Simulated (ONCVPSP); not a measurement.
**arsenic ONCV: all-electron and pseudo phase curves**

- Element: arsenic
- Generator: ONCVPSP 4.0.1
- Type: optimised norm-conserving Vanderbilt (ONCV)
- Functional: PW91
- Relativity: scalar-relativistic
- Frozen core: [Ar]
- Valence charge: 15
- Reference configuration: 3d10 4s2 4p3
- Partial waves: 4s: rc 1.45 bohr, ncon 4, nbas 7, qcut 5.4 1/bohr, 2 projectors, debl 3.4 Ha; 4p: rc 1.95 bohr, ncon 4, nbas 8, qcut 4.3 1/bohr, 2 projectors, debl 1.3 Ha; 3d: rc 0.90 bohr, ncon 4, nbas 9, qcut 16.1 1/bohr, 2 projectors, debl 2.6 Ha
- Local potential: polynomial inside 0.55 bohr (lpopt 4, dvloc0 0 Ha)
- Core correction: Teter function, fcfact 4, rcfact 1.15

The phase is arctan(r·R′/R) of the radial function R(r), unwrapped; energies in Ha, scanned from -3 to 5 Ha. A pole is an energy at which the radial function vanishes at the test radius. The pseudo phase is shifted by a multiple of π to meet the all-electron one at the reference energy, and phase errors are pseudo minus all-electron; the curves can meet again beyond the range given. Levels narrower than the energy grid can be missing from the lists of poles.

```tsv
channel	radius (bohr)	reference energy (Ha)	poles, all-electron	poles, pseudo	unbroken range about the reference energy with phases within 0.05 rad	phase error 1 Ha above the reference energy (rad)
s	1.47	-0.54	3.82	3.82	the whole range	+0.000
p	1.98	-0.19	1.56	1.56	below 4.2	+0.000
d	0.91	-1.50	0.50	0.50	the whole range	-0.000
```

Note: ghosts flagged at negative energy: s at -143.6 eV; GHOST(+) flagged for s at 507.3 eV. A true bound ghost makes a file unfit for plane-wave use.

Phases in the s channel:

```json
{"E (Ha)": "-2.98", "all-electron": "1.046", "pseudo": "1.052"}
{"E (Ha)": "-2.76", "all-electron": "1.001", "pseudo": "1.006"}
{"E (Ha)": "-2.54", "all-electron": "0.947", "pseudo": "0.950"}
{"E (Ha)": "-2.32", "all-electron": "0.879", "pseudo": "0.883"}
{"E (Ha)": "-2.10", "all-electron": "0.796", "pseudo": "0.798"}
{"E (Ha)": "-1.88", "all-electron": "0.690", "pseudo": "0.692"}
{"E (Ha)": "-1.66", "all-electron": "0.555", "pseudo": "0.557"}
{"E (Ha)": "-1.44", "all-electron": "0.385", "pseudo": "0.386"}
{"E (Ha)": "-1.22", "all-electron": "0.176", "pseudo": "0.176"}
{"E (Ha)": "-1.00", "all-electron": "-0.063", "pseudo": "-0.063"}
{"E (Ha)": "-0.78", "all-electron": "-0.309", "pseudo": "-0.309"}
{"E (Ha)": "-0.56", "all-electron": "-0.535", "pseudo": "-0.535"}
{"E (Ha)": "-0.34", "all-electron": "-0.726", "pseudo": "-0.726"}
{"E (Ha)": "-0.12", "all-electron": "-0.878", "pseudo": "-0.878"}
{"E (Ha)": "0.10", "all-electron": "-0.998", "pseudo": "-0.998"}
{"E (Ha)": "0.32", "all-electron": "-1.092", "pseudo": "-1.092"}
{"E (Ha)": "0.54", "all-electron": "-1.168", "pseudo": "-1.168"}
{"E (Ha)": "0.76", "all-electron": "-1.229", "pseudo": "-1.229"}
{"E (Ha)": "0.98", "all-electron": "-1.279", "pseudo": "-1.279"}
{"E (Ha)": "1.20", "all-electron": "-1.322", "pseudo": "-1.322"}
{"E (Ha)": "1.42", "all-electron": "-1.358", "pseudo": "-1.358"}
{"E (Ha)": "1.64", "all-electron": "-1.389", "pseudo": "-1.389"}
{"E (Ha)": "1.86", "all-electron": "-1.416", "pseudo": "-1.416"}
{"E (Ha)": "2.08", "all-electron": "-1.440", "pseudo": "-1.440"}
{"E (Ha)": "2.30", "all-electron": "-1.461", "pseudo": "-1.461"}
{"E (Ha)": "2.52", "all-electron": "-1.481", "pseudo": "-1.481"}
{"E (Ha)": "2.74", "all-electron": "-1.499", "pseudo": "-1.499"}
{"E (Ha)": "2.96", "all-electron": "-1.515", "pseudo": "-1.515"}
{"E (Ha)": "3.18", "all-electron": "-1.530", "pseudo": "-1.530"}
{"E (Ha)": "3.40", "all-electron": "-1.545", "pseudo": "-1.545"}
{"E (Ha)": "3.62", "all-electron": "-1.559", "pseudo": "-1.559"}
{"E (Ha)": "3.84", "all-electron": "-1.572", "pseudo": "-1.572"}
{"E (Ha)": "4.06", "all-electron": "-1.585", "pseudo": "-1.585"}
{"E (Ha)": "4.28", "all-electron": "-1.597", "pseudo": "-1.597"}
{"E (Ha)": "4.50", "all-electron": "-1.610", "pseudo": "-1.609"}
{"E (Ha)": "4.72", "all-electron": "-1.622", "pseudo": "-1.622"}
{"E (Ha)": "4.94", "all-electron": "-1.635", "pseudo": "-1.634"}
```

Cost: the ONCVPSP run behind this needed 5.3 s on one thread (processor not recorded).
